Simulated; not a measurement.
All-electron atom: Ac+ in [Hg] 6p5.5 7s2 6d0.5 (fractional occupations, a model configuration).

Calculated with a radial shooting solver on a logarithmic mesh with Libxc functionals: scalar-relativistic Kohn-Sham, PBEsol, spin-polarised, spherical densities, finite nucleus; open shells are filled with parallel spins first (spin-orbit coupling, left out, can overturn this in heavy ions); Fermi nuclear charge, rms radius 5.6697 fm.

Energy parts (eV):
total: -698911.44
kinetic: 810341.99
electron-nucleus: -1758738.63
Hartree: 261402.77
exchange-correlation: -11917.58

Orbitals (lengths in bohr, moments of r in powers of bohr):
| orbital | occ. | eigenvalue (eV) | <r> |
|---|---|---|---|
| 1s up | 1 | -106963.4 | 0.01434 |
| 1s down | 1 | -106963.4 | 0.01434 |
| 2s up | 1 | -19756.39 | 0.06023 |
| 2s down | 1 | -19756.37 | 0.06023 |
| 2p up | 3 | -16604.92 | 0.05563 |
| 2p down | 3 | -16604.90 | 0.05563 |
| 3s up | 1 | -4933.328 | 0.1553 |
| 3s down | 1 | -4933.313 | 0.1553 |
| 3p up | 3 | -4050.252 | 0.1588 |
| 3p down | 3 | -4050.235 | 0.1588 |
| 3d up | 5 | -3241.757 | 0.1442 |
| 3d down | 5 | -3241.740 | 0.1442 |
| 4s up | 1 | -1231.878 | 0.3379 |
| 4s down | 1 | -1231.854 | 0.3379 |
| 4p up | 3 | -942.8565 | 0.3626 |
| 4p down | 3 | -942.8310 | 0.3626 |
| 4d up | 5 | -637.8218 | 0.3774 |
| 4d down | 5 | -637.7932 | 0.3774 |
| 4f up | 7 | -309.5659 | 0.3787 |
| 4f down | 7 | -309.5354 | 0.3787 |
| 5s up | 1 | -271.1265 | 0.7142 |
| 5s down | 1 | -271.0566 | 0.7142 |
| 5p up | 3 | -183.7664 | 0.8045 |
| 5p down | 3 | -183.6978 | 0.8045 |
| 5d up | 5 | -88.7706 | 0.9604 |
| 5d down | 5 | -88.6712 | 0.9596 |
| 6s up | 1 | -49.0088 | 1.591 |
| 6s down | 1 | -48.5812 | 1.587 |
| 6p up | 3 | -28.2400 | 1.943 |
| 6p down | 2.5 | -27.6978 | 1.942 |
| 7s up | 1 | -9.7465 | 3.835 |
| 7s down | 1 | -9.4588 | 3.879 |
| 6d up | 0.5 | -8.9765 | 3.007 |
| 6d down | 0 | -8.5086 | 3.055 |
| 7p up | 0 | -5.7648 | 4.945 |
| 7p down | 0 | -5.6066 | 5.011 |

The highest occupied level is 6d up at -8.977 eV. The electron density at the nucleus is 5.303e+06 e/bohr^3 (large components only). The density falls to 0.001 e/bohr^3 at r = 5.16 bohr. Summed over all electrons, <r^2> = 88.92 bohr^2, which gives a Langevin (diamagnetic) susceptibility term of -70.4 x 10^-6 cm^3/mol. Spin moment in Bohr magnetons: 1. The spin density at the nucleus is -1.781 e/bohr^3 (1s -0.518, 2s 0.037, 3s 0.153, 4s 0.154, 5s 0.254, 6s -8.135, 7s 6.274).

Cost: the run behind this took 0.34 s of wall time on one thread (processor not recorded).
